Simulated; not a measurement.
The gradient vanishes at this geometry of WCl6 (point group Oh).

```xyz
7

W      0.0000     0.0000     0.0000
Cl    -1.0591     1.3525    -1.5279
Cl     0.5275     1.8448     1.2665
Cl    -0.5276    -1.8447    -1.2666
Cl     1.0591    -1.3526     1.5279
Cl    -1.9710    -0.2329     1.1603
Cl     1.9710     0.2329    -1.1604
```
Charge 0, spin multiplicity 1.

**Question.** A frequency calculation with PBE0/def2-SVP with def2 ECPs, restricted follows. What does it show?

**Answer.** Minimum. Modes (cm⁻¹): 84, 84, 84, 165, 165, 165, 200, 200, 200, 336, 336, 377 (the lowest ones). Spin–orbit coupling is left out, which matters for heavy atoms.
